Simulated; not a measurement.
A nudged elastic band was laid between two geometries of ClH3Sn + H4Si (10 atoms, charge 0, multiplicity 1).

Computed with an electronic-structure code, RKS PBE-D4/def2-SVP.

| Quantity | Value |
| --- | --- |
| movable images | 7 |
| climbing image | yes |
| spring | 5.0 eV/Å² |
| optimiser | quadratic models (default) |
| start path | through a guess of the saddle point |
| force threshold | 0.03 eV/Å |
| iteration limit | 60 |
| end points | relaxed |

Initial state:

```xyz
10
Properties=species:S:1:pos:R:3
Sn -0.320 -0.640 -0.162
H -0.610 -1.027 1.492
H 1.354 -0.501 -0.544
Cl -1.271 1.519 -0.511
H -1.161 -1.687 -1.242
Si 1.358 2.975 1.432
H 2.494 3.575 2.219
H 1.672 3.077 -0.031
H 0.089 3.707 1.763
H 1.233 1.527 1.825
```

Final state:

```xyz
10
Properties=species:S:1:pos:R:3
Sn 0.243 0.512 -0.614
H -0.005 -0.057 2.883
H 1.412 -0.138 -1.712
Cl -1.479 1.437 -1.989
H -0.517 -0.767 0.270
Si 1.075 2.503 0.806
H 2.235 2.080 1.666
H 1.515 3.598 -0.124
H -0.046 2.992 1.676
H 0.403 0.366 3.379
```

(1) Which bonds break or form, and what moves?

(2) What energy profile does the band end with?

(3) What is the geometry of the highest image?

The band took 26 iterations and roughly 11 core-minutes.

Results:

(1) Bonds broken: Sn1–H2, Si6–H10. Bonds formed: Sn1–Si6, H2–H10. ClH3Sn + H4Si becomes ClH5SiSn + H2.

(2) The run converged. The highest image is number 4 of 0 to 8, 2.41 eV above the first end and 2.49 eV above the last; the last end lies 0.07 eV below the first. Beside the main top the profile has a ripple of under 15 meV (maxima at images 4, 7), which may be a very shallow well or noise. Neighbouring images differ by up to 2.4 eV, so the band resolves the path poorly. A vibrational analysis at the climbing image gives one clearly imaginary mode, 1411i cm⁻¹: a first-order saddle point. The orbitals stay closed-shell, which can raise the energy where a bond breaks towards radicals; this wasn't checked here.

```
image  path coordinate (Å)  energy (eV)  Sn1–H2 (Å)  Si6–H10 (Å)  Sn1–Si6 (Å)
    0                 0.00         0.00        1.72         1.51         4.29
    1                 1.49         0.00        1.72         1.50         4.47
    2                 2.98         0.01        1.72         1.50         4.57
    3                 4.47         0.46        1.73         1.50         3.75
    4                 5.96         2.41        1.98         1.85         2.92
    5                 7.31         0.04        2.79         2.81         2.59
    6                 8.67        -0.07        3.43         3.86         2.58
    7                10.03        -0.07        3.52         3.56         2.58
    8                11.38        -0.07        3.55         3.41         2.58
```

(3) 
```xyz
10
Properties=species:S:1:pos:R:3
Sn 0.027 0.089 -0.068
H 1.026 -0.572 1.514
H 1.241 -0.553 -1.091
Cl -0.895 1.835 -1.554
H -1.425 -0.516 0.607
Si 0.898 2.545 1.247
H 1.710 2.602 2.521
H 1.683 3.180 0.139
H -0.426 3.208 1.482
H 0.998 0.708 1.442
```

Time of the run: 5.5 min on 2 threads of Arm Neoverse V1 (shared host), peak memory 0.14 GiB.
